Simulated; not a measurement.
Reactions of `B[AsH2]`.

Gas-phase electronic energies from the program, PBE0-D4/def2-TZVP geometries. CCSD(T)/CBS adds triple-zeta CCSD(T) − MP2 to the extrapolated MP2 energy (def2 sets, frozen cores). This one scheme is used for every species. Elements past krypton have def2 core potentials. For As, In outer-core shells are correlated without core-valence functions, which leaves a few kJ/mol of doubt a bond. Scalar relativity is left out up to krypton. One conformer a species, not always the lowest.

(1) Order these by ΔE at CCSD(T)/CBS, lowest first. (Best estimate.)
A. `B[AsH2]` + `CB(N)N` → `BNB(C)N` + `[AsH3]`
B. `B[AsH2]` + `CN[SiH3]` → `CN([SiH3])[AsH2]` + BH₃
C. `B[AsH2]` + `C=C[SiH2]N` → `BN[SiH2]C=C` + `[AsH3]`
D. `B[AsH2]` + `N[CH2][InH2]` → `N[CH]([AsH2])[InH2]` + BH₃
E. `B[AsH2]` + `C[Si](N)(N)S` → `B[AsH]N` + `C[SiH](N)S`

Largest T1 diagnostic: 0.014, for `B[AsH]N`.

Answers

(1) C (-1.22 eV), A (-1.12 eV), D (+0.51 eV), B (+0.62 eV), E (+1.22 eV).

Wall-clock times of runs on species here: PBE0-D4/def2-TZVP vibrational analysis (12 runs), 3.5 s to 5.3 min each. They ran on 2 to 4 threads of various AMD EPYC and Arm Neoverse processors (where recorded). Some shared hosts; development build.
